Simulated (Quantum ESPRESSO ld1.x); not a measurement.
Po XXVII, 58 electrons, occupied as [Kr] 4d10 4f12.

Method: Dirac Kohn-Sham, BLYP, spin-unpolarised, spherical densities, point nucleus; open shells are shared between the two j in proportion to 2j + 1; computed with ld1.x of Quantum ESPRESSO 7.5.

Energy parts (Ry):
| part | energy |
|---|---|
| total | -43900.79 |
| kinetic | 51677.85 |
| electron-nucleus | -108334.62 |
| Hartree | 13516.21 |
| exchange-correlation | -760.23 |

Orbitals (lengths in bohr, moments of r in powers of bohr; <r^-3> diverges for s and p1/2):
| orbital | occ. | eigenvalue (Ry) | <r^-3> | <r^2> | <r> | <1/r> |
|---|---|---|---|---|---|---|
| 1s1/2 | 2 | -6900.00 | - | 0.0003352 | 0.01553 | 105.4 |
| 2s1/2 | 2 | -1288.91 | - | 0.005011 | 0.06462 | 26.17 |
| 2p1/2 | 2 | -1241.07 | - | 0.003513 | 0.05289 | 26.09 |
| 2p3/2 | 4 | -1060.30 | 25500 | 0.004690 | 0.06206 | 20.53 |
| 3s1/2 | 2 | -353.123 | - | 0.03237 | 0.1678 | 9.597 |
| 3p1/2 | 2 | -331.539 | - | 0.02934 | 0.1584 | 9.502 |
| 3p3/2 | 4 | -290.794 | 6104 | 0.03558 | 0.1750 | 8.042 |
| 3d3/2 | 4 | -255.676 | 1076 | 0.02701 | 0.1517 | 7.944 |
| 3d5/2 | 6 | -247.058 | 868.3 | 0.02869 | 0.1567 | 7.624 |
| 4s1/2 | 2 | -121.143 | - | 0.1502 | 0.3648 | 4.144 |
| 4p1/2 | 2 | -111.673 | - | 0.1509 | 0.3643 | 4.040 |
| 4p3/2 | 4 | -101.160 | 1594 | 0.1782 | 0.3964 | 3.545 |
| 4d3/2 | 4 | -85.7857 | 261.4 | 0.1789 | 0.3946 | 3.374 |
| 4d5/2 | 6 | -83.7646 | 207.0 | 0.1874 | 0.4042 | 3.266 |
| 4f5/2 | 5.14286 | -63.7928 | 49.64 | 0.1798 | 0.3933 | 3.010 |
| 4f7/2 | 6.85714 | -63.2825 | 47.13 | 0.1836 | 0.3977 | 2.971 |
| 5s1/2 | 0 | -57.4219 | - | 0.5616 | 0.7100 | 2.023 |
| 5p1/2 | 0 | -53.5081 | - | 0.5933 | 0.7286 | 1.949 |
| 5p3/2 | 0 | -50.2885 | 501.4 | 0.6736 | 0.7766 | 1.782 |

The highest occupied level is 4f7/2 at -861.00 eV. For comparison, the ionisation energy in NIST's Atomic Spectra Database is 870 eV (theoretical). In exact Kohn-Sham theory the highest level is minus the ionisation energy; the functional's error, spin-orbit coupling or QED terms that a run lacks, the filling of open shells and the uncertainty of a tabulated value can all part the two. The density falls to 0.001 e/bohr^3 at r = 1.28 bohr.

Beside tabulated values, note that spin-unpolarised runs miss the spin-polarisation part of the exchange energy of open shells.

The calculation behind this took 1.6 s of wall time on one thread (processor not recorded).
